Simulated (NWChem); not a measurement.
```
               SMILES    formula       geometry optimised at
-  ------------------  ---------  --------------------------
A         C/C(Cl)=C\F    C3H4ClF               PBE0/def2-SVP
B  [Cl][GeH]1[O]C[O]1  CH3ClGeO2         PBE-D3(BJ)/def2-SVP
C      Cl[Si@H]1C=CO1  C2H3ClOSi  B3LYP/6-31G* (spherical d)
D         [PH2][GeH3]      GePH5         PBE-D3(BJ)/def2-SVP
```

Task: Rank by dipole moment, lowest first, as NWChem gives it at BP86/def2-SVP. Flexible species stand in one conformer each, which need not be the lowest.

Result: A (0.47 D), D (0.76 D), B (1.30 D), C (1.62 D)
